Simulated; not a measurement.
**Nudged elastic band run: C2H4BCl**

The input (input.yaml):

```yaml
crystal:
  periodic: [false, false, false]
  atoms:
    - { symbol: B, position_ang: [0.014981, 1.36665, -0.083599] }
    - { symbol: C, position_ang: [0.274495, -0.123273, -0.43692] }
    - { symbol: C, position_ang: [-0.196305, -1.076209, 0.362778] }
    - { symbol: Cl, position_ang: [0.017969, -2.767944, 0.091245] }
    - { symbol: H, position_ang: [0.425525, 2.250296, -0.78264] }
    - { symbol: H, position_ang: [-0.607168, 1.640452, 0.906312] }
    - { symbol: H, position_ang: [0.830201, -0.421175, -1.318945] }
    - { symbol: H, position_ang: [-0.759697, -0.868796, 1.261778] }
basis:
  gaussian: { orbitals: def2-SVP }
hamiltonian:
  xc: hf
neb:
  order_check: false
  images: 9
  f_tol: 0.05
  max_iterations: 60
  initial_path: idpp
  final_atoms:
    - { symbol: B, position_ang: [-0.04135057, 1.34681233, 0.00872207] }
    - { symbol: C, position_ang: [0.29222284, -0.10142275, -0.46717869] }
    - { symbol: C, position_ang: [-0.04973569, -1.23839348, 0.13349398] }
    - { symbol: Cl, position_ang: [-0.95429241, -1.37961851, 1.59987121] }
    - { symbol: H, position_ang: [0.33925488, 2.27940555, -0.64312256] }
    - { symbol: H, position_ang: [-0.66736537, 1.54767001, 1.00698974] }
    - { symbol: H, position_ang: [0.86219073, -0.2440039, -1.38045012] }
    - { symbol: H, position_ang: [0.21907659, -2.21044826, -0.25831663] }
```

Launched with:

```bash
$ dft run input.yaml --threads 1 --pin off --max-ram 2048MiB --backend cpu --events-out ev --progress --plain --runs-dir out
```

Output, in part (warnings, iteration lines, the closing report on the highest movable image, with atoms numbered from 0):

```
NEB end point (image 0): max|allowed force component| = 5.899e-3 eV/Å (the criterion of neb.relax_end_points is 1.000e-2)
NEB end point (image 10): max|allowed force component| = 7.967e-3 eV/Å (the criterion of neb.relax_end_points is 1.000e-2)
NEB iter   1: max|band force component| = 3.461e0 eV/Å  barrier→ = 3.2125 eV  barrier← = 3.1023 eV  Δτ_max = 0.1983 Å  (467 SCF iters)
NEB iter   2: max|band force component| = 1.438e0 eV/Å  barrier→ = 3.0648 eV  barrier← = 2.9545 eV  Δτ_max = 0.0912 Å  (335 SCF iters)
NEB iter   3: max|band force component| = 5.817e-1 eV/Å  barrier→ = 3.0276 eV  barrier← = 2.9173 eV  Δτ_max = 0.0617 Å  (341 SCF iters)
NEB iter   4: max|band force component| = 1.292e0 eV/Å  barrier→ = 2.9968 eV  barrier← = 2.8865 eV  Δτ_max = 0.0304 Å  (332 SCF iters)
NEB iter   5: max|band force component| = 6.897e-1 eV/Å  barrier→ = 2.9872 eV  barrier← = 2.8770 eV  Δτ_max = 0.0304 Å  (330 SCF iters)
NEB iter   6: max|band force component| = 8.687e-1 eV/Å  barrier→ = 2.9899 eV  barrier← = 2.8797 eV  CI = image 5  Δτ_max = 0.0608 Å  (299 SCF iters)
NEB iter   7: max|band force component| = 2.265e-1 eV/Å  barrier→ = 3.0705 eV  barrier← = 2.9602 eV  CI = image 5  Δτ_max = 0.0252 Å  (336 SCF iters)
NEB iter   8: max|band force component| = 1.407e-1 eV/Å  barrier→ = 3.0655 eV  barrier← = 2.9552 eV  CI = image 5  Δτ_max = 0.0205 Å  (290 SCF iters)
NEB iter   9: max|band force component| = 9.245e-2 eV/Å  barrier→ = 3.0624 eV  barrier← = 2.9521 eV  CI = image 5  Δτ_max = 0.0509 Å  (297 SCF iters)
NEB iter  10: max|band force component| = 1.363e-1 eV/Å  barrier→ = 3.0596 eV  barrier← = 2.9493 eV  CI = image 5  Δτ_max = 0.0173 Å  (344 SCF iters)
NEB iter  11: max|band force component| = 1.489e-1 eV/Å  barrier→ = 3.0593 eV  barrier← = 2.9490 eV  CI = image 5  Δτ_max = 0.0086 Å  (286 SCF iters)
NEB iter  12: max|band force component| = 8.273e-2 eV/Å  barrier→ = 3.0586 eV  barrier← = 2.9483 eV  CI = image 5  Δτ_max = 0.0086 Å  (277 SCF iters)
NEB iter  13: max|band force component| = 6.785e-2 eV/Å  barrier→ = 3.0581 eV  barrier← = 2.9478 eV  CI = image 5  Δτ_max = 0.0086 Å  (278 SCF iters)
NEB iter  14: max|band force component| = 5.433e-2 eV/Å  barrier→ = 3.0577 eV  barrier← = 2.9474 eV  CI = image 5  Δτ_max = 0.0058 Å  (279 SCF iters)
NEB iter  15: max|band force component| = 3.367e-2 eV/Å  barrier→ = 3.0575 eV  barrier← = 2.9473 eV  CI = image 5  Δτ_max = 0.0041 Å  (270 SCF iters)
NEB iter  16: max|band force component| = 2.324e-2 eV/Å  barrier→ = 3.0575 eV  barrier← = 2.9472 eV  CI = image 5  Δτ_max = 0.0000 Å  (397 SCF iters)
Total energy: -15289.41800681 eV, -561.8757482105 hartree
Atom 0 at     0.321065     1.236856    -0.026465 Å, force    -0.003511     0.000385     0.003195 eV/Å
Atom 1 at     0.068576    -0.098957    -0.629342 Å, force    -0.005651    -0.015086    -0.006920 eV/Å
Atom 2 at    -0.439560    -1.042854     0.239007 Å, force     0.001665     0.015560    -0.003632 eV/Å
Atom 3 at     0.474504    -2.122096     1.194296 Å, force     0.002683    -0.005053     0.002687 eV/Å
Atom 4 at     0.738486     2.125822    -0.721718 Å, force     0.000958    -0.000086     0.000718 eV/Å
Atom 5 at     0.109152     1.452018     1.144871 Å, force     0.000070    -0.000734    -0.000587 eV/Å
Atom 6 at     0.222001    -0.347162    -1.675504 Å, force     0.002644     0.003733     0.003285 eV/Å
Atom 7 at    -1.494223    -1.203625     0.474864 Å, force     0.001141     0.001280     0.001252 eV/Å
Dipole moment:    -0.389839    -0.764879     0.142931 e Å
```

The forces met the threshold. The band force fell under the threshold earlier too, but the program's further tests of the path sent the band on. A vibrational analysis at the climbing image gives one clearly imaginary mode, 1855i cm⁻¹: a first-order saddle point.

Final band (atoms are numbered from 1 in the order of the input):

```csv
image,path coordinate (Å),energy (kJ/mol),dihedral B1–C2–C3–Cl4 (°)
0,0.00,0.0,-180
1,0.46,10.7,-159
2,0.93,44.8,-139
3,1.39,103.6,-120
4,1.86,195.4,-102
5,2.32,295.0,-90
6,2.78,202.5,-79
7,3.23,110.0,-61
8,3.69,48.8,-38
9,4.14,17.0,-15
10,4.59,10.6,0
```

The run took 7.4 min on 1 thread of Intel(R) Xeon(R) Processor @ 2.50GHz (Skylake/Cascade Lake) (shared host), peak memory 0.17 GiB.
